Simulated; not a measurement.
Species: Rg. Configuration: [Rn] 5f14 6d9 7s2 (a chosen configuration; the ground configuration is not known). Calculated with a radial shooting solver on a logarithmic mesh with Libxc functionals: scalar-relativistic Kohn-Sham, LDA (Slater exchange, VWN5 correlation), spin-polarised, spherical densities, point nucleus; open shells are filled with parallel spins first (spin-orbit coupling, left out, can overturn this in heavy ions).

Local quantities along the radius. ELF = 1/(1 + alpha^2) is the electron localisation function; alpha = (tau - tau_W)/tau_unif compares the Pauli kinetic energy density with that of the uniform gas (summed over spins). tau is taken from the large components.

```
   r/bohr * ELF (the largest magnitude, 1, reaches the edge; | marks zero)
  0.00115 |                                                      *
 0.001338 |                                                      *
 0.001571 |                                                      *
 0.001829 |                                                      *
 0.002146 |                                                      *
 0.002498 |                                                      *
 0.002932 |                                                      *
 0.003413 |                                                      *
 0.003973 |                                                     *
 0.004662 |                                                     *
 0.005428 |                                                    *
  0.00637 |                                                 *
 0.007415 |                                            *
 0.008702 |                                    *
  0.01013 |                          *
  0.01189 |                   *
  0.01384 |                 *
  0.01624 |                    *
  0.01891 |                          *
  0.02219 |                                  *
  0.02583 |                                       *
  0.03007 |                                         *
  0.03529 |                                      *
  0.04108 |                                *
  0.04821 |                      *
  0.05612 |                  *
  0.06586 |                      *
  0.07667 |                               *
  0.08998 |                                     *
   0.1047 |                                    *
   0.1229 |                           *
   0.1431 |                  *
   0.1666 |                    *
   0.1955 |                               *
   0.2276 |                                     *
   0.2671 |                                   *
   0.3109 |                         *
   0.3649 |               *
   0.4248 |                     *
   0.4985 |                                 *
   0.5803 |                                  *
    0.681 |                              *
   0.7928 |                         *
   0.9303 |                        *
    1.083 |                          *
    1.261 |                            *
     1.48 |                            *
    1.723 |                           *
    2.021 |                         *
    2.353 |                        *
    2.762 |                      *
    3.215 |                 *
    3.773 |           *
    4.392 |     *
    5.154 | *
        6 *
    7.041 *
    8.197 *
```

On this mesh the ELF has minima near r = 0.014, 0.056, 0.14, 0.36, 0.93 bohr, which separate the shells, and maxima near 0.030 (0.76), 0.090 (0.69), 0.23 (0.70), 0.58 (0.64), 1.3 (0.53).

Self-consistent cycle (total energy in hartree, residual of the potential): 1: -45901.85189, 2e+01; 2: -45906.16241, 1e+01; 3: -45903.07083, 2e+00; 4: -45901.87873, 2e-01; 5: -45901.86006, 2e-02; 6: -45901.86373, 1e-02; 7: -45901.86375, 1e-02; 8: -45901.86372, 6e-04; 9: -45901.86373, 1e-04; 10: -45901.86374, 9e-06; 11: -45901.86374, 8e-06; 12: -45901.86374, 2e-07; 13: -45901.86374, 2e-08; 14: -45901.86374, 2e-09.

Run time: the run behind this took 0.4 s of wall time on one thread (processor not recorded).
